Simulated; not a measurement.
Relaxation of CH7BFN (11 atoms, charge 0, multiplicity 1), to a largest force component of 0.03 eV/Å in at most 50 steps.

These are results of an electronic-structure code, RKS PBE-D4/6-31G*, not measurements.

```xyz
11
Properties=species:S:1:pos:R:3
B 0.127 0.313 0.216
C -0.020 0.384 1.799
H -1.012 0.060 2.159
H 0.776 -0.163 2.336
H 0.077 1.445 2.114
F 1.359 0.300 -0.325
H -0.804 0.451 -0.547
N -0.297 -2.349 0.692
H -1.172 -2.860 0.520
H 0.458 -3.045 0.762
H -0.383 -1.902 1.630
```

Question: Where does it end, and by what steps?

Answer: It converged. After 8 steps the energy has fallen by 0.700 eV; H10 moved furthest, 0.74 Å. Joined: B1–N8 (2.74 → 1.73 Å).

```
step  energy less start (eV)  largest force component (eV/Å)  accepted
   0                  0.0000                           0.601       yes
   1                 -0.0926                           1.078       yes
   2                 -0.2117                           1.680       yes
   3                 -0.4651                           0.981       yes
   4                 -0.6413                           0.814       yes
   5                 -0.6873                           0.392       yes
   6                 -0.6981                           0.078       yes
   7                 -0.6977                           0.179        no
   8                 -0.6997                           0.017       yes
```

```xyz
11
Properties=species:S:1:pos:R:3
B 0.011 -0.290 0.423
C -0.042 0.406 1.871
H -1.022 0.287 2.373
H 0.739 0.033 2.565
H 0.123 1.495 1.776
F 1.281 -0.300 -0.185
H -0.897 0.001 -0.350
N -0.250 -1.980 0.690
H -1.054 -2.344 0.165
H 0.596 -2.454 0.347
H -0.374 -2.221 1.682
```

Whether the end is a true minimum wasn't checked by a vibrational analysis.

The run took 27 s on 1 thread of Arm Neoverse V1, with other jobs on the host, peak memory 0.15 GiB.
